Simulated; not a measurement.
Species: C$_{5}$H$_{8}$, SMILES `C#CC(C)C` (charge 0, multiplicity 1).

Question: Give a relaxed geometry from B3LYP-D3(BJ)/def2-TZVP.

Answer: The end point of this relaxation (the atoms follow the SMILES, hydrogens last).
Cartesian coordinates (Å) in one orientation:
```xyz
13

C      2.510     0.158     0.063
C      1.336     0.086    -0.175
C     -0.099    -0.001    -0.439
C     -0.679    -1.316     0.104
C     -0.837     1.218     0.135
H      3.549     0.219     0.272
H     -0.233     0.004    -1.527
H     -0.568    -1.361     1.189
H     -1.741    -1.386    -0.138
H     -0.167    -2.177    -0.326
H     -0.732     1.250     1.221
H     -0.438     2.146    -0.273
H     -1.900     1.160    -0.106
```
